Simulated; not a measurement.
The thorium ion Th4+, 86 electrons, occupied as [Xe] 4f14 5d8 6s2 6p6 7p2 (not the ground configuration).

All-electron calculation, scalar-relativistic Kohn-Sham, AM05, spin-polarised, spherical densities, finite nucleus; open shells are filled with parallel spins first (spin-orbit coupling, left out, can overturn this in heavy ions); Fermi nuclear charge, rms radius 5.7848 fm. Program: a radial shooting solver on a logarithmic mesh with Libxc functionals.

Energy parts (eV):
total: -718661.47
kinetic: 836609.34
electron-nucleus: -1806735.79
Hartree: 263387.76
exchange-correlation: -11922.78

Orbitals (lengths in bohr, moments of r in powers of bohr; <r^-3> diverges for s and p1/2; r(max) is where P^2 peaks):
| orbital | occ. | eigenvalue (eV) | <r^2> | r(max) | <r^-3> | <r> |
|---|---|---|---|---|---|---|
| 1s up | 1 | -109897.4 | 0.0002789 | 0.008459 | - | 0.01411 |
| 1s down | 1 | -109897.3 | 0.0002789 | 0.008459 | - | 0.01411 |
| 2s up | 1 | -20436.32 | 0.004178 | 0.04999 | - | 0.05927 |
| 2s down | 1 | -20435.91 | 0.004178 | 0.04999 | - | 0.05927 |
| 2p up | 3 | -17130.73 | 0.003691 | 0.04244 | 43240 | 0.05488 |
| 2p down | 3 | -17130.37 | 0.003691 | 0.04244 | 43240 | 0.05488 |
| 3s up | 1 | -5169.848 | 0.02676 | 0.1413 | - | 0.1529 |
| 3s down | 1 | -5169.619 | 0.02676 | 0.1413 | - | 0.1529 |
| 3p up | 3 | -4246.398 | 0.02845 | 0.1435 | 10400 | 0.1566 |
| 3p down | 3 | -4246.154 | 0.02844 | 0.1435 | 10400 | 0.1565 |
| 3d up | 5 | -3414.435 | 0.02364 | 0.1171 | 1179 | 0.1422 |
| 3d down | 5 | -3414.103 | 0.02364 | 0.1171 | 1179 | 0.1422 |
| 4s up | 1 | -1346.012 | 0.1243 | 0.3150 | - | 0.3319 |
| 4s down | 1 | -1345.611 | 0.1243 | 0.3151 | - | 0.3319 |
| 4p up | 3 | -1043.718 | 0.1443 | 0.3356 | 2704 | 0.3565 |
| 4p down | 3 | -1043.321 | 0.1443 | 0.3357 | 2703 | 0.3565 |
| 4d up | 5 | -729.3696 | 0.1580 | 0.3390 | 278.1 | 0.3706 |
| 4d down | 5 | -728.9075 | 0.1579 | 0.3390 | 278.1 | 0.3705 |
| 4f up | 7 | -392.5643 | 0.1604 | 0.2957 | 61.35 | 0.3696 |
| 4f down | 7 | -392.0565 | 0.1601 | 0.2957 | 61.41 | 0.3694 |
| 5s up | 1 | -343.6454 | 0.5368 | 0.6582 | - | 0.6934 |
| 5s down | 1 | -341.8342 | 0.5358 | 0.6576 | - | 0.6926 |
| 5p up | 3 | -250.1080 | 0.6755 | 0.7292 | 637.3 | 0.7764 |
| 5p down | 3 | -248.0857 | 0.6750 | 0.7284 | 639.4 | 0.7760 |
| 5d up | 5 | -148.3520 | 0.9257 | 0.8244 | 54.44 | 0.9045 |
| 5d down | 3 | -146.2998 | 0.9290 | 0.8238 | 54.39 | 0.9058 |
| 6s up | 1 | -94.0633 | 2.311 | 1.362 | - | 1.442 |
| 6s down | 1 | -93.1409 | 2.332 | 1.367 | - | 1.449 |
| 6p up | 3 | -67.6716 | 3.172 | 1.574 | 137.7 | 1.687 |
| 6p down | 3 | -67.0771 | 3.176 | 1.581 | 135.8 | 1.690 |
| 7p up | 2 | -28.0169 | 12.95 | 3.330 | 33.98 | 3.428 |

The highest occupied level is 7p up at -28.017 eV. Spin moment in Bohr magnetons: 4. The density falls to 0.001 e/bohr^3 at r = 4.78 bohr. Summed over all electrons, <r^2> = 67.55 bohr^2, which gives a Langevin (diamagnetic) susceptibility term of -53.5 x 10^-6 cm^3/mol. The electron density at the nucleus is 5.712e+06 e/bohr^3 (large components only).

The calculation behind this took 0.36 s on one thread (processor not recorded).
